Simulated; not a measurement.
Es9+, configuration [Rn] 5f4. All-electron calculation, non-relativistic Kohn-Sham, LB94 model potential, spin-polarised, spherical densities, point nucleus; open shells are filled with parallel spins first (spin-orbit coupling, left out, can overturn this in heavy ions); relativity is left out, which matters for an element this heavy. Program: a radial shooting solver on a logarithmic mesh with Libxc functionals.

Unscreened Slater integrals over Kohn-Sham orbitals (hartree). They are taken over the spin-up orbitals.

\begin{tabular}{lr}
integral & value \\ \hline
F0(6p,6p) & 0.63889 \\
F2(6p,6p) & 0.35268 \\
F0(6p,5f) & 0.74509 \\
F2(6p,5f) & 0.30291 \\
G2(6p,5f) & 0.12951 \\
G4(6p,5f) & 0.10843 \\
F0(6p,6s) & 0.65843 \\
G1(6p,6s) & 0.45878 \\
F0(6p,5d) & 0.77001 \\
F2(6p,5d) & 0.26860 \\
G1(6p,5d) & 0.069203 \\
G3(6p,5d) & 0.071164 \\
F0(5f,5f) & 1.0298 \\
F2(5f,5f) & 0.53294 \\
F4(5f,5f) & 0.35734 \\
F6(5f,5f) & 0.26618 \\
F0(5f,6s) & 0.78218 \\
G3(5f,6s) & 0.14298 \\
F0(5f,5d) & 1.1114 \\
F2(5f,5d) & 0.57070 \\
F4(5f,5d) & 0.38286 \\
G1(5f,5d) & 0.70746 \\
G3(5f,5d) & 0.44664 \\
G5(5f,5d) & 0.32245 \\
F0(6s,6s) & 0.68071 \\
F0(6s,5d) & 0.81104 \\
G2(6s,5d) & 0.088571 \\
F0(5d,5d) & 1.2185 \\
F2(5d,5d) & 0.64842 \\
F4(5d,5d) & 0.44500 \\
\end{tabular}

Derived for the open shells (J is the average intra-shell exchange parameter used in DFT+U). 5f: F4/F2 = 0.671, F6/F2 = 0.499, J = (286 F2 + 195 F4 + 250 F6)/6435 = 0.04486 hartree.

The calculation behind this took 0.33 s of wall time on one thread (processor not recorded).
